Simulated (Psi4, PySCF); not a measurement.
C$_{3}$H$_{2}$F$_{3}$, charge +1, singlet, at a GFN2-xTB geometry (a state made from the parent by changing its charge). Base run: BHANDHLYP/6-31G, TDA in PySCF.

PySCF was given this input:
```python
from pyscf import gto, scf, dft, tdscf

mol = gto.Mole()
mol.atom = '''
    C    -1.750440    0.100387   -0.693288
    C    -0.668962    0.302812    0.110550
    F    -0.737445    1.074213    1.173206
    C     0.604778   -0.288368   -0.120689
    F     0.830140   -1.059079   -1.107455
    F     1.606345   -0.097718    0.628273
    H    -1.710585   -0.531675   -1.571759
    H    -2.693035    0.585952   -0.453896
'''
mol.basis = '6-31g'
mol.charge = 1
mol.spin = 0
mol.verbose = 4
mol.build()

mf = dft.RKS(mol)
mf.xc = 'bhandhlyp'
mf.kernel()
td = mf.TDA()
td.nstates = 5
td.kernel()
td.analyze()
```

Programs used: Psi4, PySCF; a row that names a program was run with it.

Variants of this job, named by their change:

```json
[
 {"change": "base", "first excitation (eV)": "5.66", "oscillator strength of the first": "0.527", "second (eV)": "6.77"},
 {"change": "functional = lc_wpbe", "first excitation (eV)": "5.26", "oscillator strength of the first": "0.443", "second (eV)": "6.06"},
 {"change": "nstates = 2", "first excitation (eV)": "5.66", "oscillator strength of the first": "0.527", "second (eV)": "6.77"},
 {"change": "functional = camb3lyp", "first excitation (eV)": "5.33", "oscillator strength of the first": "0.433", "second (eV)": "5.94"},
 {"change": "functional = pbe", "first excitation (eV)": "4.51", "oscillator strength of the first": "0.001", "second (eV)": "4.72"},
 {"change": "functional = m062x", "first excitation (eV)": "5.53", "oscillator strength of the first": "0.502", "second (eV)": "6.30"},
 {"change": "response = full linear response", "first excitation (eV)": "5.08", "oscillator strength of the first": "0.326", "second (eV)": "6.74"},
 {"change": "functional = wb97x", "first excitation (eV)": "5.31", "oscillator strength of the first": "0.445", "second (eV)": "6.08"},
 {"change": "nstates = 15", "first excitation (eV)": "5.66", "oscillator strength of the first": "0.527", "second (eV)": "6.77"},
 {"change": "basis = 6-31G*", "first excitation (eV)": "5.73", "oscillator strength of the first": "0.510", "second (eV)": "6.99"},
 {"change": "code = psi4", "first excitation (eV)": "5.66", "oscillator strength of the first": "0.527", "second (eV)": "6.77"}
]
```

An iterative solver can miss low states, so a row lists the states that it found.
